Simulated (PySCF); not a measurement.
**Th⁵⁴⁺: ionisation energy**

Th⁵⁴⁺ [Kr] (1S) → Th⁵⁵⁺ [Ar] 3d10 4s2 4p5 (2P), as a difference of total energies. All numbers are calculated (PySCF 2.14, no relativity, point nucleus, in an even-tempered Gaussian basis (17 s from 7.7 bohr⁻², ratio 2.5; 11 p from 10 bohr⁻², ratio 2.5; 8 d from 18 bohr⁻², ratio 2.5; 4 f from 51 bohr⁻², ratio 2.7; 4 g from 76 bohr⁻², ratio 2.7)). Correlated levels: outer shells: [Ne] frozen; virtual orbitals above 40 to 60 times the deepest correlated orbital energy dropped. The calculations carry no spin-orbit coupling.

```csv
method,ionisation energy (eV)
UHF,3310.0
LDA,3312.6
PBE,3311.8
PBE0,3311.9
r2SCAN,3312.4
r2SCANh,3312.3
revPBE,3311.7
MP2 (outer shells),3311.7
SCS-MP2 (outer shells),3311.4
```

A first-order spin-orbit estimate (lowest level to lowest level, LS coupling) adds -47.144 eV.

The gap to the reference is mostly relativistic.

For comparison: 3375 ± 5 eV (theoretical estimate listed by NIST; NIST Atomic Spectra Database, ionization energies).
